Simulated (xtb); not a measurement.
HBe (SMILES [BeH+]), charge +1, singlet, starting from a GFN2-xTB geometry, which the run relaxes with GFN1-xTB before it computes the frequencies.

Input for xtb:
```
$ xtb mol.xyz --gfn 1 --chrg 1 --ohess --json

# file mol.xyz
2

Be    -0.00000000    -0.00000000    -0.27954705
H      0.00000000     0.00000000     1.11818818
```

Problem. What does this run give for the zero-point energy, harmonic frequencies (imaginary ones negative)?

Solution. 
```
Property                                               Value
----------------------------------------------  ------------
zero-point energy                               3.1 kcal/mol
harmonic frequencies (imaginary ones negative)     2167 cm⁻¹
```
